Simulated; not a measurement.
`CB(C)[SiH2]Cl` + `BNC` → `CB[SiH2]Cl` + `BNCC`  (redistribution)

Isolated molecules relaxed with PBE0-D4/def2-TZVP; ΔE leaves out vibrations. CBS: MP2 limit from def2 TZ/QZ plus the TZ coupled-cluster correction, frozen cores. DFT in def2-TZVPP. B3LYP here is the variant with VWN-RPA as its local correlation; programs differ in this. Each species was taken in one conformer, which may not be the lowest.

`CB(C)[SiH2]Cl`:

```xyz
13

C    -0.962   -0.589    1.207
B    -0.044    0.121    0.171
C     0.488    1.570    0.404
Si    0.514   -0.822   -1.532
Cl   -0.456   -2.636   -1.793
H    -0.289   -1.251    1.778
H    -1.434    0.080    1.931
H    -1.706   -1.258    0.768
H     1.405    1.840   -0.123
H    -0.301    2.224   -0.002
H     0.580    1.835    1.462
H     0.229   -0.002   -2.742
H     1.975   -1.112   -1.531
```

`BNC`:

Z-matrix (Å, degrees):
```
C
N 1 1.444
H 1 1.090 2 109.0
H 1 1.094 2 111.6 3 119.5
H 1 1.094 2 111.6 3 -119.5
B 2 1.383 1 126.9 3 0.1
H 2 1.008 1 113.9 3 -179.9
H 6 1.197 2 118.8 1 180.0
H 6 1.199 2 118.9 1 -0.0
```

`CB[SiH2]Cl`:

Cartesian coordinates in Å:
```
C 0.586 -1.476 0.045
B 0.145 -0.183 -0.691
Si -0.514 1.414 0.344
Cl -1.435 2.838 -0.838
H 0.786 -1.389 1.115
H -0.289 -2.142 -0.059
H 1.406 -2.005 -0.448
H 0.168 -0.156 -1.888
H 0.637 2.075 1.021
H -1.490 1.024 1.398
```

`BNCC`:

Z-matrix (Å, degrees):
```
C
N 1 1.448
C 1 1.517 2 112.7
H 1 1.092 2 107.3 3 -121.6
H 1 1.097 2 109.8 3 122.5
B 2 1.383 1 127.1 3 117.0
H 2 1.009 1 113.6 3 -61.7
H 3 1.094 1 111.1 2 59.7
H 3 1.092 1 110.7 2 -60.3
H 3 1.093 1 110.7 2 179.3
H 6 1.197 2 118.9 1 -179.2
H 6 1.199 2 118.9 1 0.9
```

```
             level  ΔE (kcal/mol)  difference from CCSD(T)/CBS
            PBE-D4           12.7                          1.4
         r2SCAN-D4           12.6                          1.3
           PBE0-D4           12.3                          1.0
          B3LYP-D4           12.0                          0.7
           ωB97X-V           11.2                         -0.1
           ωB97M-V           11.9                          0.6
            B2PLYP           11.2                         -0.1
               PBE           12.2                          0.9
            r2SCAN           12.5                          1.2
              PBE0           11.8                          0.5
             B3LYP           11.2                         -0.1
     HF/def2-TZVPP            9.0                         -2.3
    MP2/def2-TZVPP           11.5                          0.2
SCS-MP2/def2-TZVPP           10.5                         -0.8
   CCSD/def2-TZVPP           10.7                         -0.6
CCSD(T)/def2-TZVPP           11.0                         -0.3
     HF/def2-QZVPP            8.9                         -2.4
    MP2/def2-QZVPP           11.6                          0.3
SCS-MP2/def2-QZVPP           10.7                         -0.6
      HF/CBS(def2)            8.9                         -2.4
     MP2/CBS(def2)           11.8                          0.5
    CCSD/CBS(def2)           11.0                         -0.3
       CCSD(T)/CBS           11.3                            0
```

Largest T1 diagnostic among the species: 0.012.

In def2-TZVPP, CCSD(T) changes the Hartree–Fock value by +2.1 kcal/mol (the triples alone add +0.3 kcal/mol) and MP2 changes it by +2.5 kcal/mol. The D4 term adds +0.8 kcal/mol with B3LYP and +0.5 kcal/mol with PBE0; it sums over pairs of atoms, weighted by their polarisabilities, and B3LYP, whose exchange is more repulsive, gets the larger term.

CCSD(T)/CBS has its own doubt, a few kJ/mol and more with outer-core shells, so smaller differences from it don't rank the levels.

Wall times of runs on species here (9 to 13 atoms): PBE-D4/def2-TZVPP single point (4 runs), 0.9 to 3.9 s each; B3LYP-D4/def2-TZVPP single point (4 runs), 1.1 to 7.5 s each; wB97X-V/def2-TZVPP single point (4 runs), 2.5 to 13 s each; wB97M-V/def2-TZVPP single point (4 runs), 3 to 18 s each; PBE0-D4/def2-TZVP relaxation (4 runs), 4.7 s to 1.9 min each; PBE0-D4/def2-TZVP vibrational analysis (3 runs), 28 s to 3 min each. They ran on 2 to 4 threads of Arm Neoverse V1 or Arm Neoverse V2 (where recorded). Some hosts were shared, so the times are rough. The program was a development build.
